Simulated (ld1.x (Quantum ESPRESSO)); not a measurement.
Configuration tests for cobalt (Co) (TM)

ld1.x (Quantum ESPRESSO) 7.5 input, shortened:

```
&input
   title='Co', zed=27., rel=1, dft='PZ', iswitch=3,
   config='[Ar] 3d7 4s2 4p0'
 /
 &inputp
   pseudotype=2, tm=.true., lloc=-1, rcloc=0.70,
   nlcc=.true., rcore=0.70
 /
3
3S  1  0   2.00   0.00  1.00  1.00  0.0
3P  2  1   6.00   0.00  0.80  0.80  0.0
3D  3  2   7.00   0.00  0.80  0.80  0.0
 &test
   configts(1)='3s2 3p6 3d7 4s2 4p0'
 /
```

Occupied shells without a wave of their own: 4s. They enter only through the test configuration that unscreens the potential, and ld1.x also counts them in the model core charge.

Energies are relative to the spin-unpolarised reference configuration 3s2 3p6 3d7 4s2 4p0; without spin polarisation the order of configurations can differ from experiment. Spin-polarised rows fill each open shell by Hund’s rule, majority spin first. The frozen-core shift is the all-electron ΔE with the core orbitals held at their reference shape minus the fully relaxed ΔE.

ld1.x takes every shell without a wave as core, so the model core holds the 4s electrons as well and exchange and correlation see them twice. This cancels in the reference configuration, but the file is broken for other ones, and its errors say nothing about a proper core correction.

```tsv
valence configuration	charge	ΔE all-electron (eV)	error AE − PS (meV)	frozen-core shift (meV)
3s2 3p6 3d7 4s1 4p0	+1	9.296	-688	+1.0
3s2 3p6 3d7 4s0 4p0	+2	26.380	-2101	+2.6
3s2 3p6 3d6 4s0 4p0	+3	62.569	-3247	-0.5
3s1 3p6 3d7 4s2 4p0	+1	109.991	+25	+16
3s2 3p5 3d7 4s2 4p0	+1	73.421	+27	+20
3s2 3p6 3d7.5 4s1.5 4p0	0	-0.980	-173	+1.6
3s2 3p6 3d7 4s1 4p1	0	4.429	-469	+0.5
3s2 3p6 3d7 4s2 4p0 (spin-polarised)	0	-1.983	+210	+3.4
3s2 3p6 3d7 4s1 4p0 (spin-polarised)	+1	6.717	-544	+4.2
```

Levels in the configuration 3s1 3p6 3d7 4s2 4p0:

```tsv
level	all-electron (eV)	pseudo (eV)
3s	-118.778	-118.637
3p	-82.199	-82.051
3d	-24.079	-24.018
4s	-14.911	-15.792
```

A variational frozen-core shift is positive and of second order in the change. This column holds negative values, so the frozen-core run of ld1.x carries numerical noise or an error of first order here, and the column gives no more than the rough size of the effect.

The potential misses its own reference levels by up to 0.4 eV.

Timing: the run behind this took 3.6 s of wall time on one thread (processor not recorded).
